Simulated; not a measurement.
Reactions of C$_{2}$H$_{9}$NSi$_{2}$, SMILES `C[SiH2][SiH2]C=N`.

Calculated with an electronic-structure code (gas phase, PBE0-D4/def2-TZVP geometries, no zero-point term in ΔE). CCSD(T)/CBS is the MP2 limit (def2-TZVPP, def2-QZVPP) plus CCSD(T) − MP2 in def2-TZVPP, frozen cores. This one scheme is used for every species. Functionals use def2-TZVPP. Elements past krypton have def2 core potentials. For As, Ga, Sn outer-core shells are correlated without core-valence functions, which leaves a few kJ/mol of doubt a bond. Scalar relativity is left out up to krypton. One conformer a species, not always the lowest.

| reaction | ωB97X-V (kJ/mol) | r2SCAN-D4 (kJ/mol) | HF/CBS(def2) (kJ/mol) |
| --- | --- | --- | --- |
| `C[SiH2][SiH2]C=N` + `C=CCl` → `C[SiH2][SiH2]Cl` + `C=CC=N` | -144 | -148 | -160 |
| `C[SiH2][SiH2]C=N` + `[OH][SnH2][SH]` → `N=C[SiH2]O` + `C[SiH2][SnH2][SH]` | -96 | -98 | -108 |
| `C[SiH2][SiH2]C=N` + `B[Si](F)(F)F` → `B[SiH2]C=N` + `C[SiH2][Si](F)(F)F` | 8 | 1 | 10 |
| `C[SiH2][SiH2]C=N` + H₂S → `C[SiH2][SiH2]S` + `C=N` | -63 | -67 | -68 |
| `C[SiH2][SiH2]C=N` + `F[SiH](F)F` → `C[SiH2][SiH](F)F` + `N=C[SiH2]F` | 41 | 44 | 41 |
| `C[SiH2][SiH2]C=N` + `BS[SiH3]` → `C[SiH2]S[SiH3]` + `B[SiH2]C=N` | 52 | 53 | 39 |
| `C[SiH2][SiH2]C=N` + `[CH3][SnH]([NH2])[OH]` → `N=C[SiH2][SiH2]N` + `[CH3][SnH]([CH3])[OH]` | -27 | -27 | -31 |
| `C[SiH2][SiH2]C=N` + `[NH2][Ga]([F])[Cl]` → `N=C[SiH2]N` + `C[SiH2][Ga]([F])[Cl]` | -36 | -41 | -44 |
| `C[SiH2][SiH2]C=N` + `[SiH3]C[AsH2]` → `C[SiH2][SiH2][AsH2]` + `N=CC[SiH3]` | -49 | -58 | -50 |
| `C[SiH2][SiH2]C=N` + `O[AsH2]` → `C[SiH2][AsH]O` + `N=C[SiH3]` | -17 | -18 | -23 |

Q: Give the CCSD(T)/CBS values in the same order. (Estimate.)

A: The calculation gave: -147, -101, 9, -64, 47, 52, -30, -37, -48, -21 kJ/mol.

Largest T1 diagnostic: 0.014, for `BS[SiH3]`.

Wall times of runs on species here (3 to 14 atoms): PBE0-D4/def2-TZVPP single point (30 runs), 0.25 to 8.5 s each on 2 to 4 threads; PBE0-D4/def2-TZVP vibrational analysis (24 runs), 2.9 s to 7.8 min each on 2 to 4 threads, plus one NVIDIA H100 GPU for one of the runs. They ran on various AMD EPYC, Arm Neoverse and Intel Xeon processors (where recorded). Some hosts and some GPUs were shared with other jobs. The program was a development build.
